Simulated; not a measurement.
A nudged elastic band was laid between two geometries of CH3AlClF2N (9 atoms, charge 0, multiplicity 1).

All numbers below come from RKS PBE0-D4/def2-SVP.

```
movable images  : 9
climbing image  : yes
spring          : 5.0 eV/Å²
optimiser       : quadratic models (default)
start path      : through a guess of the saddle point
force threshold : 0.03 eV/Å
iteration limit : 43
end points      : relaxed
```

Image 0:

```xyz
9
Properties=species:S:1:pos:R:3
F -1.124 -0.921 1.532
C -0.718 -1.008 0.214
N 0.532 -0.382 -0.003
Al 0.779 1.333 -0.368
F 2.309 1.962 -0.332
Cl -0.836 2.516 -0.937
H -1.494 -0.521 -0.399
H -0.678 -2.082 -0.038
H 1.319 -0.942 0.314
```

Image 10:

```xyz
9
Properties=species:S:1:pos:R:3
F -0.836 -1.772 -0.796
C -0.731 -0.968 0.323
N 0.489 -0.252 0.354
Al 0.786 1.313 -0.420
F 2.333 1.889 -0.533
Cl -0.817 2.459 -1.090
H -0.831 -1.628 1.202
H -1.580 -0.264 0.299
H 1.277 -0.823 0.645
```

**Question.** What changes between the two ends?

**Answer.** No bond is made or broken. The dihedral H8–C2–N3–Al4 goes from 154 to -33°. The two ends are copies of one structure, up to a mirror image or an exchange of like atoms.

**Question.** What energy profile does the band end with?

**Answer.** The run converged. The highest image is number 5 of 0 to 10, 27.4 kJ/mol above the ends, which have the same energy within 2 meV. A vibrational analysis at the climbing image gives one clearly imaginary mode, 202i cm⁻¹: a first-order saddle point.

| image | path coordinate (Å) | energy (kJ/mol) | dihedral H8–C2–N3–Al4 (°) |
| --- | --- | --- | --- |
| 0 | 0.00 | 0.0 | 154 |
| 1 | 0.50 | 1.7 | 134 |
| 2 | 1.00 | 6.8 | 113 |
| 3 | 1.50 | 14.5 | 93 |
| 4 | 2.00 | 23.0 | 75 |
| 5 | 2.50 | 27.4 | 61 |
| 6 | 3.00 | 22.8 | 46 |
| 7 | 3.50 | 14.3 | 27 |
| 8 | 3.99 | 6.7 | 7 |
| 9 | 4.49 | 1.7 | -13 |
| 10 | 4.99 | 0.0 | -33 |

**Question.** What is the geometry of the highest image?

**Answer.** 
```xyz
9
Properties=species:S:1:pos:R:3
F -0.521 -2.075 1.111
C -0.755 -0.973 0.337
N 0.450 -0.191 0.272
Al 0.794 1.321 -0.558
F 2.302 1.994 -0.448
Cl -0.693 2.253 -1.681
H -1.592 -0.412 0.793
H -1.076 -1.325 -0.662
H 1.180 -0.639 0.820
```

**Question.** What are the harmonic wavenumbers there?

**Answer.** 202i, 69, 121, 187, 209, 294, 306, 385, 539, 840, 917, 1104, 1131, 1204, 1261, 1309, 1468, 1534, 3018, 3065, 3621 cm⁻¹.

The run took 6.1 min on 2 threads of Arm Neoverse V1, with other jobs on the host, peak memory 0.24 GiB.
